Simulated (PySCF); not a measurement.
Problem. What does the PBE0-D3(BJ)/def2-SVP structure of cis-Si(py)2Cl4 (`Cl[Si](Cl)(Cl)(Cl)(<-n1ccccc1)<-n1ccccc1`) look like in three dimensions?

Solution. 
```xyz
27
C10H10Cl4N2Si angstrom
Si    -1.4679   -0.0553   -1.4789
N     -1.3756   -0.0350    0.6062
C     -0.6167    0.8382    1.2785
C     -0.5879    0.8779    2.6656
C     -1.3883   -0.0098    3.3787
C     -2.1859   -0.9056    2.6726
C     -2.1503   -0.8917    1.2849
H     -0.0451    1.5404    0.6707
H      0.0493    1.6062    3.1692
H     -1.3958    0.0010    4.4711
H     -2.8379   -1.6156    3.1831
H     -2.7495   -1.5717    0.6784
Cl    -1.3119   -0.0766   -3.6077
N      0.6162    0.0042   -1.3623
C      1.3096   -0.8148   -0.5628
C      2.6966   -0.8017   -0.5169
C      3.3879    0.0807   -1.3423
C      2.6604    0.9191   -2.1816
C      1.2738    0.8553   -2.1610
H      0.7209   -1.5171    0.0284
H      3.2183   -1.4863    0.1534
H      4.4801    0.1097   -1.3363
H      3.1531    1.6222   -2.8543
H      0.6509    1.4891   -2.7930
Cl    -3.5977   -0.1083   -1.3459
Cl    -1.3930    2.1314   -1.3558
Cl    -1.2663   -2.2316   -1.3214
```

Any rigid rotation of these coordinates is as good. Atoms count from 1 in this order. The 4 Cl–Si bonds span 2.135 Å (Si1–Cl25) to 2.191 Å (Si1–Cl26), a spread of 0.056 Å. All 4 C–N bonds measure 1.338 to 1.340 Å. N2 (nitrogen bonded to 2 C and Si) is planar (angles 122.2°, 119.4° and 118.3°, sum 359.9°, 0.02 Å off the plane of its three neighbours). Si1 (silicon bonded to 4 Cl and 2 N) is distorted octahedral (the three widest angles are 173.3°, 173.2° and 169.7°, the others run from 84.2° to 97.7°).

Bonds between heavy atoms (Å): Si1–N2 2.087, Si1–Cl13 2.135, Si1–N14 2.088, Si1–Cl25 2.135, Si1–Cl26 2.191, Si1–Cl27 2.191, N2–C3 1.338, N2–C7 1.340, C3–C4 1.388, C4–C5 1.392, C5–C6 1.392, C6–C7 1.388, N14–C15 1.338, N14–C19 1.340, C15–C16 1.388, C16–C17 1.392, C17–C18 1.392, C18–C19 1.388.

Method: PBE0-D3(BJ)/def2-SVP geometry optimisation, gas phase (PySCF 2.14.0).

Point group: C2 (tolerance 0.08 Å). Stationary, but not proved a minimum. One conformer, not necessarily the lowest (Si1–N2–C3–C4 178°, Si1–N2–C7–C6 -177°, N2–C3–C4–C5 -1°, C3–C4–C5–C6 0°, C4–C5–C6–C7 0°).

Hardware: Intel Xeon Platinum 8488C, 2 threads, shared host with 96 logical CPUs at a one-minute load of 52. Cost: 18 min wall, 38 min CPU, 3.4 GiB resident at most. These figures are those of the optimisation.
